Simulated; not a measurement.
Pa50+, 41 electrons, occupied as [Kr] 4d5. All-electron calculation, Dirac Kohn-Sham, PBE, spin-unpolarised, spherical densities, point nucleus; open shells fill j = l - 1/2 first. Program: a radial shooting solver on a logarithmic mesh with Libxc functionals.

Normalised radial functions P(r) = r R(r) (large component), r in bohr:

| r | 3d5/2 |
|---|---|
| 0.001429 | 0.0002 |
| 0.002048 | 0.0004 |
| 0.002935 | 0.0012 |
| 0.004207 | 0.0034 |
| 0.005981 | 0.0090 |
| 0.008573 | 0.0240 |
| 0.01229 | 0.0617 |
| 0.01761 | 0.1518 |
| 0.02504 | 0.3444 |
| 0.0359 | 0.7297 |
| 0.05145 | 1.3682 |
| 0.07375 | 2.1678 |
| 0.1057 | 2.7275 |
| 0.1503 | 2.5170 |
| 0.2154 | 1.5117 |
| 0.3088 | 0.5005 |
| 0.4426 | 0.0716 |
| 0.6293 | 0.0034 |
| 0.902 | 0.0000 |

3d5/2: eigenvalue -5842.8 eV, 0 radial nodes, <r> = 0.140 bohr, 90 % of the charge inside 0.215 bohr.

The run behind this took 0.1 s of wall time on one thread of AMD EPYC 7R43. The host was shared with other jobs, which can slow a run.
